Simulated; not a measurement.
Results of a calculation; reference values are marked as such.
Coulomb parameter of the 5f shell of the uranium ion U3+ in the model configuration [Rn] 5f2 7p1, as a second difference U = [E(n + 1) + E(n - 1) - 2 E(n)] / (1)^2 with all orbitals relaxed. "Bare": the charge of the atom changes with n. "Screened": the 7p shell takes up the change at fixed total charge, which measures U(5f,5f) + U(7p,7p) - 2 U(5f,7p). Level of theory: Dirac Kohn-Sham, BLYP, spin-unpolarised, spherical densities, point nucleus; open shells are shared between the two j in proportion to 2j + 1 (a radial shooting solver on a logarithmic mesh with Libxc functionals).

| case | configuration | E - E(n) (eV) |
|---|---|---|
| start | [Rn] 5f2 7p1 | 0.000 |
| bare +1 | [Rn] 5f3 7p1 | -25.061 |
| bare -1 | [Rn] 5f1 7p1 | 38.927 |
| screened +1 | [Rn] 5f3 | -11.125 |
| screened -1 | [Rn] 5f1 7p2 | 16.028 |

U(bare) = 13.866 eV, U(screened by 7p) = 4.903 eV.

Time and hardware: 5 timed runs behind this needed 0.39 to 0.46 s of wall time each (median 0.46 s), on one thread (processor not recorded).
